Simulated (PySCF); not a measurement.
Species: C₅H₁₁NO₂Si.
Z-matrix (Å and degrees, GFN2-xTB geometry), rows numbered from 1:
```
C 
C   1  1.5234
C   2  1.5187  1  111.59
C   3  1.5339  2  115.74  1   -72.94
Si  4  1.9077  3   84.01  2  -124.69
C   5  1.9146  4  122.99  3   112.96
N   6  1.3509  5  115.56  4   -75.09
O   6  1.2148  5  122.15  4   104.76
O   3  1.4402  2  110.37  1   174.58
H   1  1.0874  2  110.54  3    57.45
H   1  1.0870  2  110.41  3   177.58
H   1  1.0877  2  110.47  3   -62.42
H   2  1.0929  1  110.18  3  -120.68
H   2  1.0920  1  110.06  3   120.41
H   3  1.0935  2  110.26  1    55.74
H   4  1.0863  3  112.56  2    -7.50
H   4  1.0841  3  114.22  2   117.49
H   5  1.4599  4  114.69  3  -106.37
H   7  1.0092  6  119.61  5  -175.39
H   7  1.0050  6  120.24  5    -8.30
```

Computed at PBE0/pcSseg-1 (PySCF, non-relativistic), with Q(14N) = 0.02044 b, Q(17O) = −0.0256 b: N7, 14N (I = 1): χzz = -4.209 MHz, η = 0.093; O8, 17O (I = 5/2): χzz = 9.816 MHz, η = 0.103; O9, 17O (I = 5/2): χzz = -9.425 MHz, η = 0.389.

(1) Find the zero-field quadrupole resonance frequencies of 14N at N7.

(2) Find the zero-field quadrupole resonance frequencies of 17O at O8.

(3) Where would the pure quadrupole (NQR) lines of 17O at O9 fall for the rigid, isolated species?

Results:

(1) From ν± = (3/4)|χ|(1 ± η/3) and ν0 = |χ|η/2: ν+ 3.255 MHz, ν− 3.059 MHz, ν0 0.196 MHz (nitrogen bound to a carbonyl carbon).

(2) From the eigenvalues of H = χ/[4I(2I − 1)] × [3Iz² − I(I + 1) + η(Ix² − Iy²)], steps between neighbouring levels, labelled as for η = 0: ±1/2↔±3/2 1.490 MHz, ±3/2↔±5/2 2.939 MHz (carbonyl oxygen).

(3) From the eigenvalues of H = χ/[4I(2I − 1)] × [3Iz² − I(I + 1) + η(Ix² − Iy²)], steps between neighbouring levels, labelled as for η = 0: ±1/2↔±3/2 1.630 MHz, ±3/2↔±5/2 2.749 MHz (silyl ether oxygen).

In a crystal, neighbours and librations shift these lines. GFN2-xTB bond lengths can be off by several hundredths of an ångström, more for odd bonds, and the gradients follow them. With so small a basis the couplings can be 20 % off.

These values come from a run that also computed NMR shieldings. The run took 2.7 min wall, 2.3 min CPU (with the writing of density and orbital grids) on Intel Xeon at 2.50 GHz, one thread, on a shared host, and the process peaked at 0.96 GiB of memory.

One conformer stands for the species.
